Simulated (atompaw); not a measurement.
cadmium: PAW (atompaw) pseudisation with PBE, scalar-relativistic reference atom.

Cd (Z = 48), PAW, made with atompaw 4.2.0.5 (PBE, scalar-relativistic). Core [Ar] 3d10, reference 4s2 4p6 4d10 5s1 5p1. Waves: 4s (bound): rc 1.30 bohr; 5s (bound): rc 1.65 bohr; 4p (bound): rc 1.15 bohr; 5p (bound): rc 1.65 bohr; 4d (bound): rc 1.65 bohr; 4d channel at -0.6 Ry: rc 1.65 bohr. Local part: troulliermartins scheme with l = 3 at 0 Ry, radius 1.60 bohr. Core correction: smooth core density matched at 1.50 bohr. Augmentation charge: sinc compensation charge, radius 1.60 bohr; PAW radius 1.65 bohr; waves and projectors: custom polynom gramschmidtortho.

All-electron outer shells of the reference configuration (PBE, scalar-relativistic, ld1.x):

```
shell  level (eV)  outermost node (bohr)  outermost maximum (bohr)
   3p     -603.21                   0.14                      0.32
   3d     -395.57                      –                      0.27
   4s     -107.90                   0.43                      0.79
   4p      -68.96                   0.43                      0.84
   4d      -13.66                   0.42                      0.98
   5s       -6.93                   1.06                      2.29
   5p       -2.08                   1.19                      3.17
```

Results:

- Cutoffs needed: 60 Ry and 100 Ry (the cutoffs (Ry, on a coarse ladder) from which the occupation-weighted sum of valence levels, in a spherical-Bessel basis at the reference potential, stays within 10 and 1 mRy of its value at 400 Ry)
- Ghost test: no extra level below or beside the all-electron valence levels (s, p, d, f tested) (spherical-Bessel basis up to 400 Ry, 20 bohr box)
- Lowest eigenvalue of the overlap operator: 0.58 (p channel)
- Overlap eigenvalues printed by atompaw (projector basis): 0.425, 0.584, 0.628, 11.9, 575, 1.15e+03
- Share of each valence orbital outside the PAW sphere: 4s 2 %, 5s 90 %, 4p 4 %, 5p 97 %, 4d 21 %

Generation and tests took about 2.5 s on one core of a shared server CPU.
